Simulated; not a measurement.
A set of 12 reactions (redistribution), with CCSD(T)/CBS values in kJ/mol:

```json
{"reaction": "`[SiH3][CH2][SbH2]` + `NBOCF` → `N[BH][SbH2]` + `FCOC[SiH3]`", "ΔE": "193.7"}
{"reaction": "`F[SiH2][AlH][Cl]` + `CN(C)[SiH3]` → `CN([SiH3])[SiH2]F` + `[CH3][AlH][Cl]`", "ΔE": "-168.6"}
{"reaction": "`B[Se][AlH][CH3]` + `C[SiH2][CH2][AlH][SH]` → `B[Se][CH2][AlH][SH]` + `[CH3][AlH][SiH2]C`", "ΔE": "172.2"}
{"reaction": "`C[Si](F)(S)Cl` + `C[NH][SnH2][O]C` → `C[SiH](F)S` + `C[NH][SnH]([Cl])[O]C`", "ΔE": "-0.2"}
{"reaction": "`FC[SiH]1CC1` + `C#C[SiH](F)Cl` → `Cl[SiH]1CC1` + `C#C[SiH](F)CF`", "ΔE": "7.7"}
{"reaction": "`C[O][SnH]([F])[Cl]` + `[Cl][K]` → `C[O][SnH]([Cl])[Cl]` + `[F][K]`", "ΔE": "42.2"}
{"reaction": "`N[Si@H](F)N[Si@@H](N)Cl` + `[NH2][GeH2][CH2]Cl` → `N[SiH](Cl)CCl` + `[NH2][GeH2][NH][SiH](N)F`", "ΔE": "30.2"}
{"reaction": "`BC(C)[SeH]` + `CB(C)O` → `CB(O)[SeH]` + `BC(C)C`", "ΔE": "-54.3"}
{"reaction": "`F[CH2][GaH][SnH3]` + `NCBCl` → `ClB[CH2][SnH3]` + `[NH2][GaH][CH2]F`", "ΔE": "-94.6"}
{"reaction": "`[AlH2][CH2][GeH3]` + `C[O][Zr]([OH])([NH]C(C)(C)C)[O]C` → `[CH3][AlH][CH2][GeH3]` + `C[O][Zr]([OH])([NH]C(C)C)[O]C`", "ΔE": "-30.2"}
{"reaction": "`[F][Hf]([F])([Cl])[c]1ccccc1` + `[SnH3][I]` → `[F][Hf]([F])([Cl])[I]` + `[SnH3][c]1ccccc1`", "ΔE": "-45.7"}
{"reaction": "`[SiH3][CH2][SbH2]` + `CB[S][GeH3]` → `[SiH3][S][GeH3]` + `CB[CH2][SbH2]`", "ΔE": "-2.2"}
```

Computed with an electronic-structure code on PBE0-D4/def2-TZVP structures; ΔE is electronic, products minus reactants. CBS: MP2 limit from def2 TZ/QZ plus the TZ coupled-cluster correction, frozen cores. DFT in def2-TZVPP. def2 core potentials past Kr. For Ga, Ge, Hf, I, K, Sb, Se, Sn, Zr outer-core shells are correlated without core-valence functions, which leaves a few kJ/mol of doubt a bond. Scalar relativity is left out up to krypton. One conformer a species, not always the lowest. Close contacts that the SMILES don't draw, and that count in the energies: H···Al 1.94 Å in `B[Se][AlH][CH3]`.

Problem. Give the mean, mean absolute and largest difference (level minus CCSD(T)/CBS, kJ/mol) for: PBE-D4, r2SCAN-D4, PBE0-D4, ωB97M-V, PBE, r2SCAN, PBE0, CCSD/def2-TZVPP, CCSD(T)/def2-TZVPP, HF/def2-QZVPP, SCS-MP2/def2-QZVPP, HF/CBS(def2), MP2/CBS(def2), CCSD/CBS(def2). (An estimate is asked.)

Solution. The calculation gave: 
```json
{"level": "PBE-D4", "mean": "-0.1", "mean absolute": "8.8", "largest": "23.1"}
{"level": "r2SCAN-D4", "mean": "0.7", "mean absolute": "3.3", "largest": "9.5"}
{"level": "PBE0-D4", "mean": "1.2", "mean absolute": "6.0", "largest": "20.1"}
{"level": "ωB97M-V", "mean": "1.3", "mean absolute": "3.6", "largest": "11.4"}
{"level": "PBE", "mean": "0.2", "mean absolute": "9.3", "largest": "25.0"}
{"level": "r2SCAN", "mean": "0.7", "mean absolute": "3.5", "largest": "9.9"}
{"level": "PBE0", "mean": "1.5", "mean absolute": "6.7", "largest": "21.4"}
{"level": "CCSD/def2-TZVPP", "mean": "1.1", "mean absolute": "3.3", "largest": "9.6"}
{"level": "CCSD(T)/def2-TZVPP", "mean": "0.2", "mean absolute": "3.3", "largest": "-8.8"}
{"level": "HF/def2-QZVPP", "mean": "4.5", "mean absolute": "7.9", "largest": "28.3"}
{"level": "SCS-MP2/def2-QZVPP", "mean": "-0.2", "mean absolute": "2.6", "largest": "-6.1"}
{"level": "HF/CBS(def2)", "mean": "4.5", "mean absolute": "7.9", "largest": "28.1"}
{"level": "MP2/CBS(def2)", "mean": "-1.0", "mean absolute": "5.2", "largest": "13.5"}
{"level": "CCSD/CBS(def2)", "mean": "0.9", "mean absolute": "1.4", "largest": "3.4"}
```

The largest T1 diagnostic in the set is 0.015, for `C[O][Zr]([OH])([NH]C(C)C)[O]C` (customary mark 0.02).

CCSD(T)/CBS is a level of theory with its own doubt, and the functionals carry their triple-zeta basis error, so these figures describe this set and don't rank the functionals.

Wall-clock times of runs on species here (2 to 28 atoms): PBE-D4/def2-TZVPP single point (47 runs), 0.4 to 17 s each on 2 to 10 threads, plus one NVIDIA H100 GPU for 8 of the runs; CCSD(T)/def2-QZVPP single point (2 runs), 2.8 to 4.1 s each on 2 threads; B97M-V/def2-TZVPP single point (29 runs), 1.4 to 21 s each on 2 to 10 threads, plus one NVIDIA H100 GPU for 4 of the runs; wB97M-V/def2-TZVPP single point (47 runs), 1.5 to 24 s each on 2 to 10 threads, plus one NVIDIA H100 GPU for 8 of the runs; PBE0-D4/def2-TZVP relaxation (47 runs), 1.5 s to 4.9 min each on 2 to 10 threads, plus one NVIDIA H100 GPU for 8 of the runs; PBE0-D4/def2-TZVP vibrational analysis (27 runs), 3.5 s to 5.3 min each on 2 to 4 threads, plus one NVIDIA H100 GPU for 2 of the runs. They ran on various AMD EPYC, Arm Neoverse and Intel Xeon processors (where recorded). Some hosts and some GPUs were shared, and the program was a development build.
